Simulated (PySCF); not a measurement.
Si(CCH)(F)2(H) (C2H2F2Si), SMILES C#C[SiH](F)F. Atoms are numbered in the order given.

```xyz
7

Si    -0.4468    -0.3637     0.0000
F     -1.1127     0.3321     1.3090
F     -1.1127     0.3321    -1.3090
C      1.3450    -0.0373     0.0000
C      2.5598     0.1410     0.0000
H     -0.7761    -1.8132     0.0000
H      3.6306     0.3042     0.0000
```
Charge 0, spin multiplicity 1.

The structure is a stationary point at PBE-D3(BJ)/def2-SVP.

These are M06-2X/def2-TZVP (PySCF) values and carry that method's errors.

Atomic charges (e):

| atom | meta-Löwdin | IAO |
|---|---|---|
| Si1 | … | 1.55 |
| F2 | … | -0.54 |
| F3 | … | -0.54 |
| C4 | -0.35 | -0.40 |
| C5 | -0.10 | -0.13 |
| H6 | … | -0.15 |
| H7 | 0.18 | 0.21 |

Problem. Some entries are withheld; supply them. (The exact figures need the calculation; the answer reports its results.)

Solution. 
- Si1, meta-Löwdin: 1.38
- F2, meta-Löwdin: -0.50
- F3, meta-Löwdin: -0.50
- H6, meta-Löwdin: -0.11

Computed Mayer and Wiberg (Löwdin basis) orders of the bonds:
```
bond    Mayer  Wiberg
------  -----  ------
Si1–F2   1.08    1.68
Si1–F3   1.08    1.68
Si1–C4   0.99    1.15
C4–C5    2.97    2.99
Si1–H6   0.97    0.92
C5–H7    0.90    0.92
```
